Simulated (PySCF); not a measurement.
## Radial density of Am⁸⁴⁺ (americium, charge +84)

UHF, [Ne] 3s1, 2S determinant. Calculation: PySCF 2.14, in an uncontracted even-tempered set (16 s from 32 bohr⁻², ratio 2.5; 13 p from 41 bohr⁻², ratio 2.5; 4 d from 150 bohr⁻², ratio 2.7; 4 f from 220 bohr⁻², ratio 2.7); scalar relativity by spin-free X2C-1e.

| r (bohr) | 4πr²ρ (e/bohr) | 4πr²(ρα − ρβ) |
| --- | --- | --- |
| 0.0150 | 109.3 | -0.0070 |
| 0.0253 | 122.6 | 2.2262 |
| 0.0426 | 153.4 | 3.1301 |
| 0.0716 | 69.86 | 0.5491 |
| 0.120 | 15.06 | 9.9887 |
| 0.202 | 2.234 | 2.2129 |
| 0.341 | 0.02224 | 0.0222 |

Densities and radii are taken from the X2C orbitals without a picture-change correction, which distorts them close to the nucleus.

Spin-orbit coupling, which splits the p, d and f shells strongly at this Z, is absent.

**Question.** Where is the radial spin density 4πr²(ρα − ρβ) most negative, and why is it negative at all?

**Answer.** Around r = 0.0150 bohr, down to -0.0070 e/bohr: exchange with the open shell polarises the paired shells in an unrestricted calculation.
